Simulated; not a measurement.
Consider the substitution at a C–C bond: `CCC(C)C(C)C` + `C[N](C)[Hf]([OH])([Cl])[N](C)C` → `CC[O][Hf]([Cl])([N](C)C)[N](C)C` + `CCC(C)C`.

Isolated molecules relaxed with PBE0-D4/def2-TZVP; ΔE leaves out vibrations. CBS: MP2 limit from def2 TZ/QZ plus the TZ coupled-cluster correction, frozen cores. Elements past krypton have def2 core potentials. For Hf outer-core shells are correlated without core-valence functions, which leaves a few kJ/mol of doubt a bond. Each species was taken in one conformer, which may not be the lowest.

```json
{"species": "`CCC(C)C(C)C`", "CCSD(T)/CBS(def2) energy (Eh)": "-276.02551"}
{"species": "`C[N](C)[Hf]([OH])([Cl])[N](C)C`", "CCSD(T)/CBS(def2) energy (Eh)": "-852.49456"}
{"species": "`CC[O][Hf]([Cl])([N](C)C)[N](C)C`", "CCSD(T)/CBS(def2) energy (Eh)": "-931.00400"}
{"species": "`CCC(C)C`", "CCSD(T)/CBS(def2) energy (Eh)": "-197.50425"}
```

Q: Work out ΔE.

A: ΔE = (-931.00400) + (-197.50425) − (-276.02551) − (-852.49456) = 0.01182 Eh = +7.4 kcal/mol.

Largest T1 diagnostic among the species: 0.014.

From PBE to PBE0 (25 % exact exchange), in def2-TZVPP and without D4, ΔE moves by +0.8 kcal/mol. The D4 term adds +1.4 kcal/mol with B3LYP and +0.7 kcal/mol with PBE0; it sums over pairs of atoms, weighted by their polarisabilities, and B3LYP, whose exchange is more repulsive, gets the larger term.

B3LYP here is the variant with VWN-RPA as its local correlation; programs differ in this.

Wall-clock times of runs on species here (17 to 28 atoms): PBE0-D4/def2-TZVPP single point (4 runs), 2.7 to 21 s each; CCSD(T)/def2-TZVPP single point (4 runs), 23 s to 1.7 min each; PBE0-D4/def2-TZVP relaxation (4 runs), 30 s to 2.3 min each. They ran on one NVIDIA H100 GPU, with 2 to 11 threads of AMD EPYC 7R13 (where recorded). Some hosts and some GPUs were shared, and the program was a development build.
